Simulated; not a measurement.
Reactions of `CBC(F)Cl`.

Gas-phase electronic energies from the program, PBE0-D4/def2-TZVP geometries. CCSD(T)/CBS is the MP2 limit (def2-TZVPP, def2-QZVPP) plus CCSD(T) − MP2 in def2-TZVPP, frozen cores. This one scheme is used for every species, atoms too. Functionals use def2-TZVPP. Open shells (•) are unrestricted, without spin–orbit coupling. Spin–orbit coupling would lower the free atoms: a little for B, C, Cl, F. One conformer a species, not always the lowest. Close contacts that the SMILES don't draw, and that count in the energies: Cl···B 2.39 Å in `CBC(F)Cl`; Cl···B 2.08 Å in `BC(C)(F)Cl`.

```tsv
reaction	CCSD(T)/CBS(def2) (kcal/mol)
`CBC(F)Cl` → `BCC(F)Cl`	8.7
`CBC(F)Cl` → `BC(C)(F)Cl`	6.1
`CBC(F)Cl` + H₂O → `OBC(F)Cl` + CH₄	-32.5
`CBC(F)Cl` + `NCS` → `CBSCN` + `FCCl`	-24.8
`CBC(F)Cl` → `CB(F)CCl`	?
`CBC(F)Cl` + H₂O → `OC(F)Cl` + `BC`	13.1
`CBC(F)Cl` + `NCF` → `CBNCF` + `FCCl`	-29.3
`CBC(F)Cl` → B• + 2 C• + Cl• + F• + 5 H•	878.9
`CBC(F)Cl` + SiH₄ → `CBC([SiH3])Cl` + H–F	?
`CBC(F)Cl` → `CBCl` + `[CH]F`	?
```

Fill in the missing values. (Estimate.)

Computed: `CBC(F)Cl` → `CB(F)CCl`: -54.4 kcal/mol; `CBC(F)Cl` + SiH₄ → `CBC([SiH3])Cl` + H–F: -21.0 kcal/mol; `CBC(F)Cl` → `CBCl` + `[CH]F`: +60.5 kcal/mol.

Largest T1 diagnostic: 0.018, for `[CH]F`.

Wall-clock times of runs on species here (2 to 13 atoms): PBE0-D4/def2-TZVPP single point (19 runs), 0.15 to 3.7 s each; PBE0-D4/def2-TZVP vibrational analysis (13 runs), 0.8 s to 2.3 min each. They ran on 2 to 4 threads of Arm Neoverse V1 or Arm Neoverse V2 (where recorded). Some hosts were shared, and the program was a development build.
